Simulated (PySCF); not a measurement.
Molecule: SMILES C[Se@TB19](C)(Cl)Cl, C$_{2}$H$_{6}$Cl$_{2}$Se.

Mapped SMILES: `[CH3:1][Se@TB19:2]([CH3:3])([Cl:4])[Cl:5]` (H(Xn): hydrogen on atom n).

Geometry PBE0-D3(BJ)/def2-SVP throughout; GIAO in PySCF 2.14, gas phase, one conformer, non-relativistic; equivalent atoms averaged; basis pcSseg-1.

**Question.** How do the shifts δ (against TMS, Me2Se, HCl at the same level) depend on the functional? (ppm; last column core-seconds on shared hosts with different chips, so compare them loosely; the GGAs took longer than the global hybrids here, which isn't the general rule, and the cause wasn't traced)

**Answer.** 
```tsv
functional	kind	C1	C3	Se2	Cl5	Cl4	H(C1)	H(C3)	core-s
HF	Hartree–Fock	51.8	39.8	578.3	395.9	262.1	3.60	1.75	9
LDA	LDA	68.2	47.7	714.8	796.3	960.1	4.04	1.87	19
PBE	GGA	62.9	45.2	671.0	705.8	876.5	3.90	1.81	22
BLYP	GGA	64.7	46.0	666.4	732.5	916.1	3.91	1.78	23
BP86	GGA	63.8	45.6	686.4	716.7	886.3	3.95	1.84	23
OPBE	GGA	56.5	42.9	657.5	626.9	802.2	3.82	1.86	21
KT2	GGA	61.0	43.4	640.4	669.5	835.7	3.88	1.79	22
KT3	GGA	57.6	42.5	620.4	628.1	807.1	3.78	1.78	21
B97-D	GGA	62.2	45.1	685.6	702.0	879.9	3.95	1.86	22
B3LYP	global hybrid	62.1	45.6	638.3	651.6	699.8	3.81	1.77	15
PBE0	global hybrid	59.7	44.6	633.1	609.0	634.5	3.78	1.80	16
mPW1PW91	global hybrid	59.7	44.7	639.1	607.9	631.8	3.78	1.80	16
WP04	global hybrid	60.4	45.3	647.4	638.3	742.8	3.73	1.79	12
B97-2	global hybrid	59.0	44.2	641.8	607.8	651.3	3.80	1.82	13
BHandHLYP	global hybrid	58.6	44.0	605.4	548.4	479.7	3.70	1.76	12
CAM-B3LYP	range-separated hybrid	61.0	45.1	597.6	607.6	551.0	3.73	1.74	17
wB97X-D	range-separated hybrid	59.5	44.3	614.9	577.9	532.4	3.72	1.76	16
LC-wPBE	range-separated hybrid	56.9	42.9	576.3	529.5	422.7	3.62	1.73	23
```

**Question.** Which nucleus moves most, in ppm?

**Answer.** Cl4 (chlorine bonded to Se): from 262.1 ppm with HF to 960.1 ppm with LDA. The smallest spread is 0.14 ppm, at H(C3). Proton shifts span only some 12 ppm, so a few tenths of a ppm matter as much there as several ppm in carbon.

Relativistic effects, spin–orbit coupling among them, are left out; they matter for Se and for the light atoms bonded to it.

Hardware used for the timed runs behind this: one thread of Arm Neoverse V1 (where recorded). Some machines were shared with other jobs.
